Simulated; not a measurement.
Computed with an electronic-structure code.

Basis-set series for C2H6OSSi, SMILES `CC1(O)[SiH2]S1`. Charge 0, multiplicity 1. The geometry is a stationary point of PBE0-D4/def2-TZVP. It is one conformer, not always the lowest.

| functional | basis | functions | energy (Eh) | HOMO (eV) | LUMO (eV) |
| --- | --- | --- | --- | --- | --- |
| PBE0-D4 | def2-SVP | 108 | -841.96185 | -6.81 | -0.18 |
| PBE0-D4 | def2-QZVPP | 491 | -842.41257 | -6.93 | -0.63 |
| ωB97M-V | def2-SVP | 108 | -842.27523 | -8.90 | 1.76 |
| ωB97M-V | def2-QZVPP | 491 | -842.73052 | -9.06 | 0.91 |

(1) Give the rows for def2-TZVPP. (Best estimate.)

Answers

(1) The calculation gave: 
```tsv
functional	basis	functions	energy (Eh)	HOMO (eV)	LUMO (eV)
PBE0-D4	def2-TZVPP	261	-842.38207	-6.90	-0.50
ωB97M-V	def2-TZVPP	261	-842.70159	-9.02	1.22
```

Positive LUMOs are unbound and depend on the basis.

Wall times of runs on this molecule (11 atoms): PBE0-D4/def2-SVP single point, 0.95 s; PBE0-D4/def2-TZVP vibrational analysis, 2.3 min. They ran on 4 threads of Arm Neoverse V2. The hosts were shared, and the program was a development build.
